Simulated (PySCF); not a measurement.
PAt from Hartree–Fock to correlated methods

State: ³Σ⁻ (triplet), unpaired electrons π ↑↑. Set-up: basis P cc-pV(D+d)Z, At cc-pVDZ-PP with ECP60; scalar-relativistic core potentials; PySCF 2.14. De refers to P + At in their high-spin ground configurations, without counterpoise correction. The functionals are run spin-unrestricted. A positive dipole means P(−)At(+).

```json
{"Level": "UHF", "Re (Å)": "2.538", "ωe (cm⁻¹)": "319", "De (eV)": "0.65", "μ (D)": "-0.49", "CPU s a point (SCF and correlation, without the integrals)": "0.12"}
{"Level": "UHF-MP2", "Re (Å)": "2.525", "ωe (cm⁻¹)": "328", "De (eV)": "1.54", "μ (D)": "n/a", "CPU s a point (SCF and correlation, without the integrals)": "0.21"}
{"Level": "UHF-SCS-MP2", "Re (Å)": "2.535", "ωe (cm⁻¹)": "327", "De (eV)": "1.48", "μ (D)": "n/a", "CPU s a point (SCF and correlation, without the integrals)": "n/a"}
{"Level": "UHF-CCSD", "Re (Å)": "2.542", "ωe (cm⁻¹)": "312", "De (eV)": "1.44", "μ (D)": "n/a", "CPU s a point (SCF and correlation, without the integrals)": "n/a"}
{"Level": "UHF-CCSD(T)", "Re (Å)": "2.545", "ωe (cm⁻¹)": "312", "De (eV)": "1.56", "μ (D)": "n/a", "CPU s a point (SCF and correlation, without the integrals)": "5.1"}
{"Level": "PBE", "Re (Å)": "2.509", "ωe (cm⁻¹)": "332", "De (eV)": "2.48", "μ (D)": "0.61", "CPU s a point (SCF and correlation, without the integrals)": "0.62"}
{"Level": "PW91", "Re (Å)": "2.509", "ωe (cm⁻¹)": "332", "De (eV)": "2.51", "μ (D)": "0.59", "CPU s a point (SCF and correlation, without the integrals)": "0.49"}
{"Level": "BLYP", "Re (Å)": "2.545", "ωe (cm⁻¹)": "314", "De (eV)": "2.35", "μ (D)": "0.47", "CPU s a point (SCF and correlation, without the integrals)": "0.48"}
{"Level": "r²SCAN", "Re (Å)": "2.501", "ωe (cm⁻¹)": "337", "De (eV)": "2.24", "μ (D)": "0.49", "CPU s a point (SCF and correlation, without the integrals)": "0.9"}
{"Level": "B3LYP", "Re (Å)": "2.520", "ωe (cm⁻¹)": "327", "De (eV)": "2.19", "μ (D)": "0.30", "CPU s a point (SCF and correlation, without the integrals)": "0.73"}
{"Level": "PBE0", "Re (Å)": "2.490", "ωe (cm⁻¹)": "343", "De (eV)": "2.22", "μ (D)": "0.37", "CPU s a point (SCF and correlation, without the integrals)": "0.96"}
```

**Question.** Which functional lies closest to UHF-CCSD(T) in De, which farthest, and by how much do they differ from it?

**Answer.** Closest is B3LYP (-2.5 pm in Re, +4.8 % in ωe, +0.63 eV in De against UHF-CCSD(T) in the same basis), farthest PW91 (-3.6 pm in Re, +6.4 % in ωe, +0.95 eV in De). CCSD(T) converges more slowly with the basis than the functionals do and binds too weakly in this one, so the order can change at the basis-set limit.

**Question.** What does a quarter of exact exchange do here, going from PBE to PBE0?

**Answer.** PBE0 less PBE: -1.9 pm in Re, +3.3 % in ωe, -0.26 eV in De. Exact exchange removes part of the self-interaction that spreads semilocal densities, and in most molecules shortens and stiffens the bond and lowers De.

Correlated steps freeze 9 core orbitals. Correlated levels converge slowly with the basis: in double zeta they bind strong bonds too weakly, by up to about 1 eV, and carry superposition errors of some tenths. Spin–orbit coupling is left out, which matters for elements this heavy, above all for dissociation energies. The state was picked by a PBE0 search and need not be the measured ground state.

The whole job (state search and all levels along the bond) took about 2.2 min on 1 thread of Arm Neoverse V1 (shared host), peak memory 0.51 GiB.
